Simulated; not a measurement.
Ligand exchange: CH3I + SiH(CH3)2I → I2 + SiH(CH3)3

Species: CH3I (methyl iodide) `CI`, singlet; SiH(CH3)2I, singlet; I2 (iodine), singlet; SiH(CH3)3 (trimethylsilane), singlet. The partners trade CH3 for I: I–CH3 and Si–I bonds give way to I–I and Si–CH3.

Shapes, held fixed at every level: PBE0-D4/def2-TZVP. Programs: an electronic-structure code. The zero-point and thermal change to 298 K, harmonic and unscaled (PBE0-D4/def2-TZVP), is -1.3 kJ/mol.

(1) Estimate ΔH(298 K) of this reaction.

## Answers

(1) The highest level, CCSD(T)/def2-TZVPP, gives ΔH(298 K) = +56.5 kJ/mol; the levels span +38.7 to +56.5. The column of differences is taken from that level and isn't an error. No measured value is set beside it here. For atoms past krypton def2 sets carry core potentials with scalar relativity. Correlated rows may include outer-core shells of I, which these sets cover unevenly.

```csv
level,kind,ΔH(298 K) (kJ/mol),less CCSD(T)/def2-TZVPP
HF/def2-SVP,Hartree–Fock,+49.7,-6.8
HF/def2-TZVPP,Hartree–Fock,+50.4,-6.1
SPW92/def2-TZVPP,LDA,+43.5,-13.0
PBE-D4/def2-TZVPP,GGA,+42.0,-14.5
r2SCAN-D4/def2-TZVPP,meta-GGA,+47.0,-9.5
B3LYP-D4/def2-TZVPP,global hybrid,+38.7,-17.8
MP2/def2-SVP,perturbation theory,+55.5,-1.0
CCSD(T)/def2-TZVPP,coupled cluster or CI,+56.5,0.0
```

Run times: 28 timed runs behind this (inputs of 2 to 14 atoms) took 0.3 s to 4.1 min of wall time each (median 3.1 s), on 4 threads of Arm Neoverse V1 or Arm Neoverse V2 (where recorded). Some hosts were shared, so the times are rough. The program was a development build.
